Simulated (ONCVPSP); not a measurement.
Pseudopotential generation for In (Z = 49): ONCV, PBEsol, scalar-relativistic.

ONCVPSP 4.0.1 was run on this input:

```
# ATOM AND REFERENCE CONFIGURATION
# atsym  z   nc   nv     iexc    psfile
  In 49.00    8    2  -116133      upf
#
#   n    l    f
    1    0    2.00
    2    0    2.00
    2    1    6.00
    3    0    2.00
    3    1    6.00
    3    2   10.00
    4    0    2.00
    4    1    6.00
    4    2   10.00
    5    0    2.00
#
# PSEUDOPOTENTIAL AND OPTIMIZATION
# lmax
    2
#
#   l,   rc,      ep,       ncon, nbas, qcut
    0    2.20    0.00    4    8    3.60
    1    2.10    0.07    4    9    4.70
    2    1.75    0.00    4    8   10.10
#
# LOCAL POTENTIAL
# lloc, lpopt,  rc(5),   dvloc0
    4    5    1.45    6.00
#
# VANDERBILT-KLEINMAN-BYLANDER PROJECTORs
# l, nproj, debl
    0    2    3.20
    1    1    0.90
    2    3    1.10
#
# MODEL CORE CHARGE
# icmod, fcfact, rcfact
    3    2.00    1.20
#
# LOG DERIVATIVE ANALYSIS
# epsh1, epsh2, depsh
   -2.00    5.00    0.02
#
# OUTPUT GRID
# rlmax, drl
    6.00    0.01
#
# TEST CONFIGURATIONS
# ncnf
    4
# nvcnf
#   n    l    f
    3
    4    2   10.00
    5    0    2.00
    5    1    1.00
#
    2
    4    2   10.00
    5    0    1.00
#
    2
    4    2   10.00
    5    0    0.00
#
    3
    4    2   10.00
    5    0    1.00
    5    1    2.00
#
```

Command:

```bash
oncvpsp.x < In.dat > In.out
```

Output (shortened: citation, most of the input echo, consistency checks and plot data are left out):

```
ONCVPSP  (Optimized Norm-Conservinng Vanderbilt PSeudopotential)
scalar-relativistic version 4.0.1

#   n    l    f        energy (Ha)
    1    0    2.00    -1.0196847E+03
    2    0    2.00    -1.5291972E+02
    2    1    6.00    -1.3730561E+02
    3    0    2.00    -2.9231517E+01
    3    1    6.00    -2.4119116E+01
    3    2   10.00    -1.6176433E+01
    4    0    2.00    -4.6672311E+00
    4    1    6.00    -3.1427695E+00
    4    2   10.00    -9.5816426E-01
    5    0    2.00    -5.5067969E-01

Reference configufation results
  iterations    22
  all-electron total energy (Ha)   -5.87876225D+03

Begin loop to  construct optimized pseudo wave functions
and semi-local pseudopoentials for all angular momenta

   Wellstate for l =  0  n =  7
     eigenvalue =   2.6493
     asymptotic potential =   3.1493
     half-point radius =  3.4561

Calculating optimized projector #   1

 for l=   0

    Fraction of norm inside rc  0.416500
    Optimizing pswf for qcut=   3.60 a_B^-1,  ecut=   6.47 Ha
    Residual kinetic energy error=  2.58D-04 Ha
 ERROR pspot:  first pseudo wave function has node,          program will stop
 ERROR pspot: try changing psp parameters for this l
```

The run stopped because the optimised pseudo-wave of the first projector has a node, so the radial equation cannot be inverted for a potential.

The run took about 0.29 s on one core of a shared server CPU.
